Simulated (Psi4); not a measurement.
Intended: C₇H₁₃O (SMILES CC[CH]CCC(C)=O), doublet, geometry from GFN2-xTB, B3LYP/STO-3G in Psi4.

Here is a job for Psi4.
```
memory 2 GB

molecule {
0 2
  C     3.76996117   -0.03779806   -0.25734076
  C     2.69569237    0.75418593    0.51595414
  C     1.49699460   -0.06504665    0.79234717
  C     0.35652600   -0.14701478   -0.14076452
  C    -0.99327247    0.03709125    0.57578167
  C    -2.16771257   -0.22815835   -0.34011532
  C    -3.46523325    0.39081919    0.12088745
  O    -2.07927014   -0.87777189   -1.35024190
  H     4.64159171    0.58694944   -0.43793270
  H     3.37279599   -0.37151514   -1.21251134
  H     4.07718632   -0.91052846    0.31344598
  H     3.14118730    1.09796698    1.45414138
  H     2.42309306    1.62960792   -0.07932072
  H     1.51761807   -0.74315254    1.62991485
  H     0.31550201   -1.12846133   -0.63507412
  H     0.45224160    0.60652789   -0.92519285
  H    -1.07069337    1.03831114    1.00264664
  H    -1.06126732   -0.67788533    1.40096999
  H    -4.30035193   -0.02695552   -0.43498603
  H    -3.42435564    1.46352462   -0.06147147
  H    -3.60812196    0.23331447    1.18680645
}

set basis sto-3g

energy('b3lyp')
print_variables()
```

Output, abridged:

```
  Energy threshold   = 1.00e-06
  Density threshold  = 1.00e-06
  Integral threshold = 1.00e-12

  ==> Primary Basis <==

  Basis Set: STO-3G
    Blend: STO-3G
    Number of shells: 37
    Number of basis functions: 53
    Number of Cartesian functions: 53
    Spherical Harmonics?: true
    Max angular momentum: 1

Traceback (most recent call last):
  File "psi4", line 375, in <module>
  File "<string>", line 41, in <module>
  File "site-packages/psi4/driver/driver.py", line 533, in energy
  File "site-packages/psi4/driver/procrouting/proc.py", line 2760, in run_scf
  File "site-packages/psi4/driver/procrouting/proc.py", line 1939, in scf_helper
  File "site-packages/psi4/driver/procrouting/proc.py", line 1438, in scf_wavefunction_factory

RuntimeError:
Fatal Error: RHF: RHF reference is only for singlets.
The most recent 5 function calls were:

psi::PsiException::PsiException(std::__cxx11::basic_string<char, std::char_traits<char>, std::allocator<char> >, char const*, int)

Printing out the relevant lines from the Psithon --> Python processed input file:
      H    -3.42435564    1.46352462   -0.06147147
      H    -3.60812196    0.23331447    1.18680645
    """)
    core.IO.set_default_namespace("")
    core.set_global_option("BASIS", "sto-3g")
--> energy('b3lyp')
    print_variables()

!----------------------------------------------------------------------------------!
!                                                                                  !
! Fatal Error: RHF: RHF reference is only for singlets.                            !
! The most recent 5 function calls were:                                           !
! psi::PsiException::PsiException(std::__cxx11::basic_string<char,                 !
!     std::char_traits<char>, std::allocator<char> >, char const*, int)            !
!                                                                                  !
!----------------------------------------------------------------------------------!
```

Task: What went wrong, and how is it mended?

Result: The reference was left at its restricted default for an open shell. The program stops before any SCF cycle: `Fatal Error: RHF: RHF reference is only for singlets.`. Mend: set reference uhf or uks.
```diff
 set basis sto-3g
+set reference uks
```
The mended run converges to -345.37747 Eh.
